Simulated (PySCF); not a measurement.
**A parent and its derivatives**

Computed with TDDFT CAM-B3LYP/def2-SVPD, vertical, gas phase, core orbitals frozen in the response (PySCF 2.14.0, density-fitted response routines). Geometries: PBE0-D3(BJ)/def2-SVP; one conformer of each isolated species. Triplets are in the Tamm–Dancoff approximation. 'Strongest' means the level of largest summed f among the lowest 15 singlets; it needn't be the same kind of state in each. Relativistic effects are left out although some hold elements past zinc.

Parent: `CC1=CC(C)=[NH]->[Cu]2(<-[CH2]=[CH]->2[Si](C)(C)C)[O]1`, with lowest singlet excitation energy 4.60 eV, lowest triplet energy 3.16 eV, oscillator strength of the strongest level 0.32, LUMO energy 0.53 eV. Its spectrum: 4.60 eV (f 0.115); 4.65 eV (f 0.078); 4.85 eV (f 0.011); 5.06 eV (f 0.041); 5.33 eV (f 0.009).

Task: Give the shifts from the parent for: donor: vtms to C2H2 (`CC1=CC(C)=[NH]->[Cu]2(<-[CH]#[CH]->2)[O]1`); donor: vtms to C2Me2 (`CC1=CC(C)=[NH]->[Cu]2([O]1)<-[C](C)#[C]->2C`); donor: vtms to C2H4 (`CC1=CC(C)=[NH]->[Cu]2(<-[CH2]=[CH2]->2)[O]1`); donor: vtms to CNtBu (`CC1=CC(C)=[NH]->[Cu](<-[C-]#[N+]C(C)(C)C)[O]1`); donor: vtms to AsMe3 (`CC1=CC(C)=[NH]->[Cu]([O]1)<-[As](C)(C)C`).

Result: 

```
              change                                         SMILES  Δ S1 (eV)  Δ T1 (eV)  Δ f (strongest)  Δ LUMO (eV)
 donor: vtms to C2H2      CC1=CC(C)=[NH]->[Cu]2(<-[CH]#[CH]->2)[O]1      -0.04      -0.02            -0.06        -0.01
donor: vtms to C2Me2    CC1=CC(C)=[NH]->[Cu]2([O]1)<-[C](C)#[C]->2C      +0.03      -0.01            +0.10        +0.25
 donor: vtms to C2H4    CC1=CC(C)=[NH]->[Cu]2(<-[CH2]=[CH2]->2)[O]1      +0.05       0.00            -0.07        +0.10
donor: vtms to CNtBu  CC1=CC(C)=[NH]->[Cu](<-[C-]#[N+]C(C)(C)C)[O]1      -0.59      -0.05            -0.11        +0.14
donor: vtms to AsMe3        CC1=CC(C)=[NH]->[Cu]([O]1)<-[As](C)(C)C      -0.62      -0.07            -0.15        +0.17
```

S1 falls most with donor: vtms to AsMe3 (-0.62 eV), and it rises most with donor: vtms to C2H4 (+0.05 eV). S1 is simply the lowest singlet of each species and needn't be the same kind of state throughout. Over these 5 changes the shifts of S1 and of the HOMO–LUMO gap correlate with r = 0.94.

Timing: 6 timed runs behind this (TDDFT CAM-B3LYP/def2-SVPD; inputs of 20 to 34 atoms) took 76 s to 13 min of wall time each (median 3.7 min), on 2 threads of various AMD EPYC and Intel Xeon processors. The hosts were shared with other jobs, which can slow a run.
